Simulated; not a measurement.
**A barrier at the coupled-cluster level**

Start structure (CH$_{10}$OSi$_{2}$, singlet), relaxed at PBE0-D4/def2-TZVP:

```
atom    x (Å)    y (Å)    z (Å)
 Si1  -1.3193  -1.2549   0.1673
 Si2   0.1000  -0.5515   1.8921
  H3  -0.6045  -2.1333  -0.7989
  H4  -1.8877  -0.0960  -0.5730
  H5  -2.4663  -2.0404   0.7072
  H6   1.3174  -0.2865  -1.5877
  O7   1.0909   0.2944  -0.8580
  C8   0.7162   1.5562  -1.3701
  H9   0.2727   0.9248   1.8700
 H10   1.4288  -1.2078   1.7897
 H11  -0.4842  -0.9129   3.2159
 H12   0.4432   2.1758  -0.5158
 H13  -0.1497   1.4897  -2.0381
 H14   1.5424   2.0425  -1.9002
```

The step: Si₂H₆ ([SiH3][SiH3]) + CH₄O ([CH3][OH]) → CH₆OSi ([CH3][O][SiH3]) + SiH₄; bonds formed: Si1–O7, Si2–H6; bonds broken: Si1–Si2, H6–O7. Basis: def2-TZVPP and def2-QZVPP; cores frozen in the correlated methods. Extrapolation: Hartree–Fock as exp(−7.88 √X), correlation as X^−2.97. Energies below are by CCSD(T) at an estimated basis limit (MP2 extrapolated from triple and quadruple zeta, plus CCSD(T) − MP2 in triple zeta).

Task: What are the electronic barrier and the energy of the step, from the start structure to the end structure? (An estimate is asked for; the value comes from the calculation.)

Result: The calculation gives: Barrier 40.22 kcal/mol; step energy -19.42 kcal/mol (downhill); reverse barrier, their difference, 59.63 kcal/mol. Barrier and step energy count from the start structure, the reverse barrier from the end structure.

The saddle point: One imaginary mode of 535i cm⁻¹.
```json
{"pair": "Si1–O7", "start (Å)": "3.04", "saddle (Å)": "1.83", "end (Å)": "1.65"}
{"pair": "Si2–H6", "start (Å)": "3.70", "saddle (Å)": "2.09", "end (Å)": "1.48"}
{"pair": "Si1–Si2", "start (Å)": "2.34", "saddle (Å)": "2.79", "end (Å)": "4.06"}
{"pair": "H6–O7", "start (Å)": "0.96", "saddle (Å)": "1.06", "end (Å)": "2.99"}
```

Zero-point energy (harmonic, PBE0-D4): ZPE is 63.97 kcal/mol at the start and 61.79 kcal/mol at the saddle, so the barrier goes from 40.22 to 38.04 kcal/mol.

No T1 diagnostic of these runs exceeds 0.013.

Labels in which every atom is bracketed show which atoms are joined, not bond orders.

For scale, one of the runs: CCSD(T)/def2-TZVPP, 286 basis functions, launched by `dft run in.yaml --threads 8 --pin off --events-out ev --progress --plain --max-ram 19148MiB`. Time: 100 s of wall clock on 8 CPU threads of an Arm Neoverse V1; the host was shared. Peak host memory: 8.2 GiB.
